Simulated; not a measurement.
Rn I, configuration [Rn] (the NIST ground configuration). All-electron calculation, Dirac Kohn-Sham, HCTH/407, spin-unpolarised, spherical densities, finite nucleus; Fermi nuclear charge, rms radius 5.6915 fm. Program: a radial shooting solver on a logarithmic mesh with Libxc functionals.

Spin-orbit splittings of the eigenvalues, e(l+1/2) - e(l-1/2), with zeta = 2 splitting/(2l+1) and mean radii in bohr:

shell	occ.	splitting (eV)	zeta (eV)	<r> j=l-1/2	<r> j=l+1/2
2p	6	2750	1833	0.05102	0.06044
3p	6	622.3	414.9	0.1532	0.1703
3d	10	130.6	52.22	0.1474	0.1525
4p	6	156.7	104.5	0.3560	0.3912
4d	10	29.27	11.71	0.3918	0.4028
4f	14	7.096	2.028	0.4032	0.4090
5p	6	32.91	21.94	0.8097	0.8936
5d	10	4.477	1.791	1.053	1.088
6p	6	3.626	2.417	2.220	2.587

Timing: the run behind this took 0.21 s of wall time on one thread (processor not recorded).
